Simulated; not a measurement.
`C[SiH2][SiH](O)F` → `C[SiH](O)F` + `[SiH2]` at 400 K and 1 bar (silylene formation by 1,1-elimination).

Isolated molecules relaxed with PBE0-D4/def2-TZVP; ΔE leaves out vibrations. CCSD(T)/CBS adds triple-zeta CCSD(T) − MP2 to the extrapolated MP2 energy (def2 sets, frozen cores). This one scheme is used for every species. One conformer a species, not always the lowest.

| species | CCSD(T)/CBS energy (Eh) | H − E (kJ/mol) | S (J/(mol·K)) |
| --- | --- | --- | --- |
| `C[SiH2][SiH](O)F` | -795.51430 | 249.6 | 420.8 |
| `C[SiH](O)F` | -505.24344 | 193.0 | 344.5 |
| `[SiH2]` | -290.19011 | 44.2 | 218.1 |

H − E and S are ideal-gas, rigid-rotor, harmonic terms from PBE0-D4/def2-TZVP, for one conformer and one mirror image of each species. 1 Eh = 2625.50 kJ/mol, R = 8.31446 J/(mol·K).

By hand: ΔE, ΔH, ΔS and ΔG.

ΔE = (-505.24344) + (-290.19011) − (-795.51430) = 0.08075 Eh = 212.0 kJ/mol. Δ(H − E) = 193.0 + 44.2 − 249.6 = -12.4, so ΔH = 199.6 kJ/mol. ΔS = 344.5 + 218.1 − 420.8 = 141.8 J/(mol·K). ΔG = 199.6 − 400 × (141.8)/1000 = 142.9 kJ/mol.

By hand: the equilibrium constant, and the temperature at which ΔG would vanish if ΔH and ΔS stayed fixed.

log₁₀ K = −ΔG/(RT ln 10) = -18.7. ΔG = 0 at ΔH/ΔS = 1408 K.

The number of gas molecules changes by +1, which sets the sign of ΔS. A doubt of 5 kJ/mol in ΔE shifts log₁₀ K by 0.7 here. Other conformers and mirror images would add mixing entropy, several J/(mol·K) or more a flexible species. Modes under 60 cm⁻¹, often nearly free rotors, make the harmonic entropy too high. These are equilibria of isolated gas molecules and say nothing of rates. Largest T1 diagnostic: 0.014 (customary marks: 0.02 for closed shells, 0.045 for open ones).

Wall times of runs on species here (3 to 12 atoms): PBE0-D4/def2-TZVP relaxation (3 runs), 1.3 to 51 s each; PBE0-D4/def2-TZVP vibrational analysis (3 runs), 0.9 s to 4.6 min each. They ran on 2 to 4 threads of Arm Neoverse N1 (where recorded). Some hosts were shared, and the program was a development build.
